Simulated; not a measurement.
Rn2+, configuration [Xe] 4f13 5d10 6s2 6p5 (not the ground configuration).

All-electron calculation, scalar-relativistic Kohn-Sham, SCAN, spin-unpolarised, spherical densities, finite nucleus; meta-GGA in the generalised Kohn-Sham scheme; Fermi nuclear charge, rms radius 5.6915 fm. Program: a radial shooting solver on a logarithmic mesh with Libxc functionals.

Energy parts (eV):
total: -640598.96
kinetic: 734164.16
electron-nucleus: -1603590.09
Hartree: 240226.93
exchange-correlation: -11399.96

Orbitals (lengths in bohr, moments of r in powers of bohr; <r^-3> diverges for s and p1/2; r(max) is where P^2 peaks; r(90%) holds 90 % of the orbital's charge):
orbital,occ.,eigenvalue (eV),<r^-3>,r(max),r(90%)
1s,2,-98709.50,-,0.009125,0.0277
2s,2,-18046.33,-,0.05338,0.0985
2p,6,-15310.05,35860,0.04490,0.0947
3s,2,-4477.954,-,0.1506,0.239
3p,6,-3700.374,8481,0.1518,0.248
3d,10,-2952.330,993.5,0.1240,0.233
4s,2,-1107.788,-,0.3370,0.508
4p,6,-851.1675,2161,0.3567,0.549
4d,10,-568.1754,228.5,0.3610,0.588
4f,13,-261.8022,49.07,0.3191,0.628
5s,2,-236.8510,-,0.7145,1.08
5p,6,-160.5643,462.1,0.7919,1.22
5d,10,-74.6095,37.57,0.9114,1.53
6s,2,-43.9386,-,1.589,2.53
6p,5,-27.0759,65.37,1.913,3.10

The highest occupied level is 6p at -27.076 eV. The electron density at the nucleus is 4.093e+06 e/bohr^3 (large components only). Summed over all electrons, <r^2> = 57.65 bohr^2, which gives a Langevin (diamagnetic) susceptibility term of -45.7 x 10^-6 cm^3/mol.

Cost: the run behind this took 0.17 s of wall time on one thread (processor not recorded).
